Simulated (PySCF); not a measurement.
# Finite-field polarisability of F⁺ (fluorine, charge +1)

[He] 2s2 2p4, high-spin 3P determinant. All numbers are calculated (PySCF 2.14, scalar relativity by spin-free X2C-1e, in aug-cc-pVQZ-DK (6s5p4d3f2g, 80 functions)). Frozen: 1s2. Energy changes in a uniform field (μhartree):

```tsv
axis	F (au)	HF	MP2	CCSD	CCSD(T)
x	0.011	-108.587	-110.779	-110.679	-111.024
x	0.022	-434.404	-443.186	-442.784	-444.167
y	0.011	-95.425	-99.822	-100.296	-100.804
y	0.022	-381.851	-399.468	-401.373	-403.408
```

By symmetry the remaining axis equals x.

Problem. Derive α along x at CCSD(T) from the two fields.

Solution. With ΔE = −αF²/2 − γF⁴/24, α = −(16 ΔE(F) − ΔE(2F))/(6F²) = 1.835 bohr³.

Problem. And the mean polarisability at each level?

Solution. The components xx, yy, zz at CCSD(T) are 1.835, 1.666, 1.835, the third axis being equal by symmetry to one of the two computed. Means: HF 1.722, MP2 1.771, CCSD 1.772, CCSD(T) 1.779 bohr³.
